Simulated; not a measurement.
Cr octamethylporphyrin (C₂₈H₂₈CrN₄). The state is a quintet with charge 0. Geometry r2SCAN-D4/def2-SVP, basis def2-SVP.

```xyz
61

C    -3.458   -4.460    0.275
C    -2.410   -3.497    0.719
C    -1.695   -3.475    1.897
C    -1.770   -4.411    3.057
C    -0.808   -2.329    1.818
C     0.091   -1.955    2.816
C     0.958   -0.862    2.779
N     1.057    0.029    1.738
C     2.016    0.943    2.104
C     2.426    2.027    1.328
C     1.943    2.367    0.064
N     0.977    1.672   -0.623
C     0.802    2.334   -1.814
C    -0.093    1.956   -2.815
C    -0.953    0.858   -2.782
N    -1.055   -0.032   -1.739
C    -2.009   -0.948   -2.108
C    -2.424   -2.028   -1.329
C    -1.949   -2.362   -0.061
N    -0.980   -1.670    0.625
C    -2.531   -0.635   -3.426
C    -3.580   -1.427   -4.132
C    -1.869    0.497   -3.849
C    -2.016    1.247   -5.130
C     1.680    3.487   -1.888
C     1.747    4.429   -3.043
C     2.396    3.507   -0.711
C     3.439    4.476   -0.263
C     2.546    0.624    3.418
C     3.603    1.409    4.119
C     1.882   -0.508    3.840
C     2.036   -1.264    5.118
H    -3.639   -5.238    1.031
H    -4.420   -3.954    0.083
H    -3.172   -4.969   -0.662
H    -0.802   -4.906    3.243
H    -2.044   -3.883    3.986
H    -2.518   -5.199    2.892
H     0.120   -2.577    3.713
H     3.199    2.673    1.751
H    -0.123    2.579   -3.712
H    -3.197   -2.675   -1.753
H    -3.816   -0.998   -5.117
H    -3.262   -2.471   -4.293
H    -4.519   -1.464   -3.553
H    -2.765    0.783   -5.786
H    -2.329    2.291   -4.955
H    -1.065    1.288   -5.688
H     2.482    5.229   -2.871
H     0.772    4.910   -3.232
H     2.033    3.911   -3.974
H     3.146    4.983    0.673
H     4.402    3.975   -0.068
H     3.618    5.255   -1.018
H     3.292    2.455    4.280
H     4.539    1.439    3.536
H     3.840    0.979    5.103
H     2.334   -2.310    4.936
H     2.800   -0.811    5.766
H     1.092   -1.294    5.688
Cr    0.000    0.000    0.000
```

```
run  HOMO (eV)  LUMO (eV)
  A      -4.37      -2.63
  B      -4.79      -2.44
  C      -5.11      -2.13
  D      -5.39      -1.39
  E      -4.08      -2.66
  F      -6.43      -0.73
```

HSE06 is defined as in plane-wave codes, on full-range PBE exchange. Single mean-field runs in def2-SVP are fitted with def2-universal-jkfit.

HOMO and LUMO are taken over both spins.

Task: The runs used BHLYP, HSE06, PBE, PBE0, r2SCAN, ωB97X-V. Estimate which is which.

Result: A r2SCAN (0 % exact exchange); B HSE06 (range-separated); C PBE0 (25 % exact exchange); D BHLYP (50 % exact exchange); E PBE (0 % exact exchange); F ωB97X-V (range-separated). Exact exchange lowers occupied and raises empty levels; among semilocal functionals meta-GGAs tend to open the gap a little, and such runs are hard to tell apart. The gap grows from 1.43 eV (PBE) to 5.70 eV (ωB97X-V).

Run times: 6 timed runs behind this (inputs of 61 atoms) took 7.5 to 28 s of wall time each (median 11 s), on one NVIDIA H100 GPU, with 2 threads of AMD EPYC 7R13. For example: r2SCAN-D4/def2-SVP single point, 12 s; wB97X-V/def2-SVP single point, 28 s. Launch command: `dft run in.yaml --threads 2 --pin off --events-out ev --progress --plain --max-ram 22528MiB --backend cuda --devices 0, --max-vram 18GiB`. Each time covers all that its run computed. The hosts and some GPUs were shared with other jobs. The program was a development build.
